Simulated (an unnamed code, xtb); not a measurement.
C3HGe−: which of two structures lies lower

Structure X: `C#C[C]#[Ge-]`, a singlet. Structure Y: a singlet given by its coordinates. Both are isolated ions in the gas phase, relaxed with PBE0-D3(BJ)/def2-SVPD.

X (Å):

```xyz
5

C     0.0000    0.0000   -1.4191
C     0.0000    0.0000   -0.1795
C     0.0000    0.0000    1.1790
Ge    0.0000    0.0000    2.9088
H     0.0000    0.0000   -2.4893
```

Y (Å):

```xyz
5

C     1.2060   -1.3591   -0.4863
C     0.8403   -0.2879    0.0953
C     0.1079    0.7750    0.7117
Ge   -1.3492   -0.2476    0.3491
H     0.5068    1.6979    1.1364
```

Close contacts (Å): C1–C2 1.27, C2–C3 1.43, C2–Ge4 2.20, C3–Ge4 1.82, C3–H5 1.09.

Quicker runs give these differences E(Y) − E(X): GFN2-xTB +23.4 kcal/mol; HF/STO-3G +17.7 kcal/mol (at GFN2-xTB geometries); r2SCAN-D4/def2-SVPD +28.8 kcal/mol (at GFN2-xTB geometries).

**Question.** Estimate E(Y) − E(X) at the level CCSD(T)/def2-SVPD + ΔMP2/def2-TZVPPD.

**Answer.** Calculated at CCSD(T)/def2-SVPD + ΔMP2/def2-TZVPPD: E(Y) − E(X) = +24.7 kcal/mol, so structure X lies lower.

Level by level:

| level | geometry | E(Y) − E(X) (kcal/mol) | departure from the last row (kcal/mol) | job, with rough time for the two |
| --- | --- | --- | --- | --- |
| GFN2-xTB | GFN2-xTB | +23.4 | −1.3 | optimisation |
| HF/STO-3G | GFN2-xTB | +17.7 | −7.0 | single point, 0.3 s |
| r2SCAN-D4/def2-SVPD | GFN2-xTB | +28.8 | +4.1 | single point, 3.5 s |
| PBE0-D3(BJ)/def2-SVPD | PBE0-D3(BJ)/def2-SVPD | +25.5 | +0.8 | optimisation, 29 s |
| HF/def2-SVPD | PBE0-D3(BJ)/def2-SVPD | +22.4 | −2.3 | part of the CCSD(T) run |
| MP2/def2-SVPD | PBE0-D3(BJ)/def2-SVPD | +32.8 | +8.1 | part of the CCSD(T) run |
| CCSD(T)/def2-SVPD | PBE0-D3(BJ)/def2-SVPD | +27.3 | +2.7 | single point |
| CCSD(T)/def2-SVPD + ΔMP2/def2-TZVPPD | PBE0-D3(BJ)/def2-SVPD | +24.7 |  | single point, 25 s |

The levels shown agree on the order. The largest departure from CCSD(T)/def2-SVPD + ΔMP2/def2-TZVPPD is that of MP2/def2-SVPD, 8.1 kcal/mol. The last row adds to CCSD(T) the change of the MP2 difference between the two basis sets, here −2.7 kcal/mol.

With harmonic frequencies from PBE0-D3(BJ)/def2-SVPD (ideal gas, rigid rotor, one conformer each, 200 K, 1 atm): the zero-point term adds −0.2 kcal/mol; ΔH is +24.4 and ΔG +23.5 kcal/mol.

The correlated steps freeze 12 core orbitals; the filled d shell of Ge is correlated, in a basis made for valence electrons. Codes used: unnamed code, xtb 6.7.1; the last row on 2 threads of Arm Neoverse V1 on a shared host.
